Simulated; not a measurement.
Input (CCSD(T)/aug-cc-pV(D+d)Z):
A basis named .json is the Basis Set Exchange file of that set.

Input:
```yaml
crystal:
  periodic: [false, false, false]
  atoms:
    - {symbol: Al, position_ang: [-0.00000000, -0.00000000, -0.12227900]}
    - {symbol: H, position_ang: [0.00000000, 0.00000000, 1.58962694]}
basis:
  gaussian:
    orbitals: aug-cc-pV_D+d_Z.json
total_charge: -1
magnetization: {spin_polarized: true, initial_magnetization: 1}
correlation: {method: ccsd_t, electrons: outside_noble_gas}
output: {forces: true}
```

Output:

```
Functional definition: HF
integrals: 0.02 GiB planned
425 factors; integrals over basis functions are off by at most 5.7e-4 eV
mean field: 0.07 GiB planned
mean field evaluation 1: about -6596.3550 eV, gradient 6.3e0 eV
mean field evaluation 2: about -6596.3553 eV, gradient 6.3e0 eV
mean field evaluation 4: about -6597.3057 eV, gradient 1.0e0 eV
mean field evaluation 8: about -6597.3892 eV, gradient 6.5e-2 eV
mean field evaluation 16: about -6597.3945 eV, gradient 3.2e-1 eV
mean field evaluation 32: about -6597.3891 eV, gradient 4.8e-2 eV
mean field evaluation 64: about -6596.0432 eV, gradient 3.7e0 eV
mean field evaluation 96: about -6596.2565 eV, gradient 5.1e0 eV
mean field evaluation 128: about -6596.1700 eV, gradient 4.8e0 eV
mean field evaluation 160: about -6596.5389 eV, gradient 9.1e-1 eV
mean field evaluation 192: about -6597.3892 eV, gradient 2.2e-2 eV
mean field evaluation 224: about -6597.2999 eV, gradient 9.3e-1 eV
mean field evaluation 256: about -6595.6516 eV, gradient 2.0e0 eV
mean field evaluation 288: about -6595.7671 eV, gradient 4.6e-4 eV
mean field evaluation 320: about -6595.7398 eV, gradient 1.5e0 eV
mean field evaluation 352: about -6595.4785 eV, gradient 1.9e0 eV
mean field evaluation 384: about -6594.6546 eV, gradient 3.7e0 eV
mean field evaluation 416: about -6595.5581 eV, gradient 9.4e-2 eV
mean field evaluation 448: about -6594.2438 eV, gradient 1.6e-3 eV
mean field evaluation 480: about -6596.5493 eV, gradient 1.6e-2 eV
mean field evaluation 512: about -6595.8318 eV, gradient 2.5e-2 eV
mean field evaluation 544: about -6595.5583 eV, gradient 4.3e-3 eV
mean field evaluation 576: about -6596.0793 eV, gradient 7.3e-3 eV
mean field evaluation 608: about -6595.4259 eV, gradient 1.9e-2 eV
mean field evaluation 640: about -6595.8318 eV, gradient 5.9e-2 eV
mean field evaluation 672: about -6594.9004 eV, gradient 4.0e-1 eV
mean field evaluation 704: about -6594.8761 eV, gradient 6.8e-1 eV
mean field evaluation 736: about -6594.7312 eV, gradient 1.2e0 eV
mean field evaluation 768: about -6594.2438 eV, gradient 3.8e-4 eV
mean field -6597.39705208 eV, -242.4498697876 hartree, gradient 2.6e-6 eV, S^2 0.900932; 23 other end points of the search recorded, 0 dependent functions left out
determinant -6597.39705208 eV, -242.4498697876 hartree, with singles and doubles -6599.72971594 eV, -242.5355936033 hartree
determinant -6596.56071131 eV, -242.4191348313 hartree, with singles and doubles -6598.69787922 eV, -242.4976743033 hartree
determinant -6596.54945527 eV, -242.4187211795 hartree, with singles and doubles -6598.72714009 eV, -242.4987496202 hartree
determinant -6596.11162011 eV, -242.4026310339 hartree, with singles and doubles -6598.33836412 eV, -242.4844623671 hartree
determinant -6596.07929373 eV, -242.4014430616 hartree, with singles and doubles -6598.40931534 eV, -242.4870697764 hartree
determinant -6595.83190991 eV, -242.3923518739 hartree, with singles and doubles -6597.92181009 eV, -242.4691542886 hartree
determinant -6595.76705117 eV, -242.3899683589 hartree, with singles and doubles -6598.07238535 eV, -242.4746878274 hartree
determinant -6595.55833880 eV, -242.3822983209 hartree, with singles and doubles -6597.77782571 eV, -242.4638629606 hartree
determinant -6595.42596794 eV, -242.3774337815 hartree, with singles and doubles -6597.40236156 eV, -242.4500649074 hartree
determinant -6594.24383158 eV, -242.3339910717 hartree, with singles and doubles -6596.04030556 eV, -242.4000102725 hartree
determinant -6597.38929603 eV, -242.4495847579 hartree, with singles and doubles -6599.74290736 eV, -242.5360783792 hartree
determinant -6597.39705208 eV, -242.4498697876 hartree, with singles and doubles -6599.72193274 eV, -242.5353075758 hartree
determinant -6597.38929603 eV, -242.4495847579 hartree, with singles and doubles -6599.72572519 eV, -242.5354469460 hartree
5 core orbitals not correlated
reference -6597.38929603 eV, -242.4495847579 hartree; 3, 2 occupied and 33, 34 virtual orbitals, 425 factors
densities: 0.10 GiB planned
second order -1.70091390 eV of doubles, -0.00000000 eV of singles
coupled cluster: 0.09 GiB planned
cycle   1  -2.33642975 eV  change   -5.9e-7 eV  update   2.5e-6
cycle   2  -2.33642995 eV  change   -2.0e-7 eV  update   1.9e-6
cycle   3  -2.33642989 eV  change    6.3e-8 eV  update   1.2e-6
cycle   4  -2.33642964 eV  change    2.5e-7 eV  update   7.2e-7
cycle   5  -2.33642970 eV  change   -6.4e-8 eV  update   3.1e-7
perturbative correction -0.06539687 eV, -0.0024032908 hartree
the calculation of the forces begins
Total energy: -6599.79112260 eV, -242.5378502566 hartree
Atom 0 at    -0.000000    -0.000000    -0.122279 Å, force     0.000000    -0.000000     0.109523 eV/Å
Atom 1 at     0.000000     0.000000     1.589627 Å, force    -0.000000     0.000000    -0.109523 eV/Å
Dipole moment:    -0.000000     0.000000     0.049422 e Å
```
